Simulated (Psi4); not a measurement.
gold atom (Au), doublet (core potentials on Au).

Here is a job for Psi4.
```
memory 2 GB

molecule mol {
0 2
  Au    0.000000    0.000000    0.000000
}

set basis def2-qzvp
set reference uks

energy('pbe0')
print_variables()
```

### Question
What is the computed number of basis functions (PBE0/def2-QZVP in Psi4 1.11)?

### Answer
72

### Question
Estimate the total energy that PBE0/def2-QZVP returns for this input.

### Answer
-135.7024 Eh

These values belong to the state on which the SCF converged, which isn't shown to be the lowest.
